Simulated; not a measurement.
Reactions of C2H5BOSi, SMILES `BO[SiH2]C#C`.

Program: an electronic-structure code. Geometries: PBE0-D4/def2-TZVP. ΔE: electronic, gas phase. CBS: MP2 limit from def2 TZ/QZ plus the TZ coupled-cluster correction, frozen cores. This one scheme is used for every species. For Ga, Ti outer-core shells are correlated without core-valence functions, which leaves a few kJ/mol of doubt a bond. Scalar relativity is left out up to krypton. Each species was taken in one conformer, which may not be the lowest.

(1) Order these by ΔE at CCSD(T)/CBS, lowest first. (An estimate is asked.)
A. `BO[SiH2]C#C` + `[GaH3]` → `C#C[SiH2][GaH2]` + `BO`
B. `BO[SiH2]C#C` + `B[SiH2]C#N` → `C#C[SiH2]C#N` + `BO[SiH2]B`
C. `BO[SiH2]C#C` + `C[SiH2]CF` → `BC[SiH2]CF` + `C#C[SiH2]O`
D. `BO[SiH2]C#C` + `C=C(O)SC` → `BO[SiH2]SC` + `C#CC(=C)O`
E. `BO[SiH2]C#C` + `C[SiH3]` → `C#C[SiH2]C[SiH3]` + `BO`
F. `BO[SiH2]C#C` + `[OH][Ti]([F])([F])[F]` → `BO[SiH2]F` + `C#[C][Ti]([OH])([F])[F]`
G. `BO[SiH2]C#C` + `O[CH2][AlH][Cl]` → `C#C[SiH2][AlH][Cl]` + `BOCO`
H. `BO[SiH2]C#C` + `O[SiH]([SiH3])Cl` → `BO[SiH]([SiH3])Cl` + `C#C[SiH2]O`

Largest T1 diagnostic: 0.023, for `[OH][Ti]([F])([F])[F]`.

Results:

(1) D (-43.7 kJ/mol), H (+3.1 kJ/mol), B (+13.0 kJ/mol), F (+24.3 kJ/mol), A (+67.1 kJ/mol), E (+79.1 kJ/mol), G (+108.0 kJ/mol), C (+117.0 kJ/mol).

Wall times of runs on species here (4 to 13 atoms): PBE0-D4/def2-TZVP relaxation (23 runs), 2.3 s to 2.3 min each; PBE0-D4/def2-TZVP vibrational analysis (19 runs), 13 s to 3.6 min each. They ran on 2 to 4 threads of various Arm Neoverse and Intel Xeon processors (where recorded). Some hosts were shared, and the program was a development build.
